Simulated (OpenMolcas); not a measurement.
Co2+ (d7) in a complex was computed by SS-CASPT2, IPEA 0.25 Eh, imaginary shift 0.1 Eh with the d shell active (OpenMolcas, ANO-RCC-VDZP on the metal). Its lowest spin-free states, and all those of the highest spin:

| 2S+1 | Degeneracy | E (cm-1) |
| --- | --- | --- |
| 4 | 1 | 0 |
| 4 | 3 | 4000 |
| 4 | 3 | 7640 |
| 2 | 2 | 17020 |
| 2 | 3 | 17310 |
| 2 | 1 | 18340 |
| 2 | 3 | 19670 |
| 4 | 3 | 19780 |
| 2 | 3 | 22810 |
| 2 | 3 | 23090 |
| 2 | 2 | 24770 |
| 2 | 3 | 25590 |

Problem. Is the site octahedral, tetrahedral or cube-like, axial, or of lower symmetry?

Solution. The states with 2S+1 = 4 have orbital degeneracies 1, 3, 3, 3. Threefold states need a cubic site. For d7 at this spin an octahedron puts the threefold T1 below the threefold T2 and a tetrahedron or cube puts the single A2 below the threefold T2, so the site is a tetrahedron or a cube, which this pattern cannot tell apart. The first gap at this spin, 4000 cm-1, is |10Dq| in ligand-field theory. The run had Co2+ with 4 ligands (hydrogen cyanide (N-bound)) in tetrahedral coordination (Td) at 2.03 Å. Ligand basis ANO-RCC-VDZP.

Roots that are degenerate in the reference are averaged as groups; the widest CASPT2 spread within a group is 580 cm-1 (the 3-fold group of multiplicity 4 near 4000 cm-1 above the lowest state of its run). Shifts and gaps below about the spread of the groups concerned are not significant. Over all roots computed the reference weight is 0.65 to 0.66; a low but even weight reflects the number of correlated electrons. A single d shell leaves out the double-shell effect, which counts most for late 3d ions, where the CASPT2 field can be off either way by tens of per cent. Ligand-to-metal charge-transfer states are missing. These CASPT2 states fit no ligand-field parameters well, so their order and spin gaps are uncertain. For late 3d ions with one d shell CASPT2 can put B and the spin-flip bands somewhat low as well as high. With one d shell and no ligand orbital active, 10Dq can be off by tens of per cent for divalent 3d ions, low with halides held by bare charges and at times high in hosts, and the orbital part of g and χT goes as 1/10Dq. No π* orbital is active, which lowers the field, and the bond length is a model value, so 10Dq can be off either way by tens of per cent, and charge-transfer states below the high d-d states are missing. Free-ion shares, where given, are those of the reference states; single-state CASPT2 does not remix them. The distance lies 4 % over the 1.96 Å that this model takes as the normal distance (a Shannon-type radius plus a fixed donor radius); by an R⁻⁵ law this alone changes a d-shell field by about -16 %. No measured value stands beside these numbers; the geometry was imposed, not optimised, and the real ion may take another.

The OpenMolcas run behind this (13 atoms in its input) took 13 min of wall time on one thread of Arm Neoverse V1. Launch command: `OMP_NUM_THREADS=1 MOLCAS_MEM=2457 MOLCAS_PROJECT=a pymolcas a.inp > a.log`. The machine was shared with other jobs, which can slow a run.
